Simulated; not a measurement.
The gallium ion Ga4+, configuration [Ar] 3d9.

All-electron calculation, scalar-relativistic Kohn-Sham, PBE, spin-unpolarised, spherical densities, point nucleus. Program: a radial shooting solver on a logarithmic mesh with Libxc functionals.

Energy parts (eV):
| part | energy |
|---|---|
| total | -52775.279 |
| kinetic | 53676.814 |
| electron-nucleus | -125613.708 |
| Hartree | 21171.614 |
| exchange-correlation | -2009.998 |

Orbitals (lengths in bohr, moments of r in powers of bohr; r(max) is where P^2 peaks; r(90%) holds 90 % of the orbital's charge):
| orbital | occ. | eigenvalue (eV) | r(90%) | r(max) | <r^2> |
|---|---|---|---|---|---|
| 1s | 2 | -10289.63 | 0.0869 | 0.03178 | 0.003178 |
| 2s | 2 | -1321.939 | 0.337 | 0.1824 | 0.05596 |
| 2p | 6 | -1158.457 | 0.312 | 0.1465 | 0.04458 |
| 3s | 2 | -206.0645 | 0.967 | 0.5632 | 0.4824 |
| 3p | 6 | -156.5385 | 1.03 | 0.5647 | 0.5278 |
| 3d | 9 | -75.7138 | 1.25 | 0.5255 | 0.6949 |
| 4s | 0 | -50.9316 | 2.62 | 1.620 | 3.676 |
| 4p | 0 | -40.1034 | 2.97 | 1.823 | 4.705 |

The highest occupied level is 3d at -75.714 eV. Summed over all electrons, <r^2> = 10.77 bohr^2, which gives a Langevin (diamagnetic) susceptibility term of -8.53 x 10^-6 cm^3/mol. The density falls to 0.001 e/bohr^3 at r = 2.38 bohr. For comparison, the ionisation energy in NIST's Atomic Spectra Database is 86.0 eV (semi-empirical). In exact Kohn-Sham theory the highest level is minus the ionisation energy, but local and semilocal functionals leave it too shallow, through self-interaction and a potential that decays too fast; potentials with the right tail come closer.

Beside tabulated values, note that spin-unpolarised runs miss the spin-polarisation part of the exchange energy of open shells.

Timing: the calculation behind this took 0.09 s on one thread (processor not recorded).
